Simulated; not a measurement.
Results of a calculation; reference values are marked as such.
Question: These are the eigenvalues of the occupied orbitals of an atom or ion with whole-number occupations (Ry). Code: a radial shooting solver on a logarithmic mesh with Libxc functionals. Model: Dirac Kohn-Sham, PBEsol, spin-unpolarised, spherical densities, point nucleus.

| orbital | eigenvalue |
|---|---|
| 1s1/2 | -11022.94 |
| 2s1/2 | -2145.424 |
| 2p1/2 | -2073.882 |
| 2p3/2 | -1596.401 |
| 3s1/2 | -559.5324 |
| 3p1/2 | -527.3368 |
| 3p3/2 | -414.3548 |
| 3d3/2 | -366.1629 |
| 3d5/2 | -344.8567 |
| 4s1/2 | -151.6670 |
| 4p1/2 | -136.8036 |
| 4p3/2 | -105.8513 |
| 4d3/2 | -83.12369 |
| 4d5/2 | -77.70994 |
| 4f5/2 | -47.75013 |
| 4f7/2 | -46.22825 |
| 5s1/2 | -36.28783 |
| 5p1/2 | -30.10600 |
| 5p3/2 | -21.93010 |
| 5d3/2 | -13.07228 |
| 5d5/2 | -11.87405 |
| 6s1/2 | -6.22774 |
| 6p1/2 | -4.35757 |
| 6p3/2 | -3.06500 |
| 5f5/2 | -2.09536 |
| 5f7/2 | -1.91496 |
| 7s1/2 | -1.32385 |

Which element is it, and in what charge state? The configuration may be excited. Open shells, if any, fill j = l - 1/2 first.

Answer: Z = 102, nobelium, charge +2: No2+ in [Rn] 5f13 7s1. The list shows which subshells hold electrons but not how many an open one holds; the 1s level, -5511.5 hartree, gives Z - s = 105.0 by -(Z - s)^2/2, which with screening and relativity narrows Z to a few neighbours, and the depths of the outer levels then fix element, charge and occupations together.

The calculation behind this took 0.21 s of wall time on one thread of Arm Neoverse V2. The host was shared, so the time is rough.
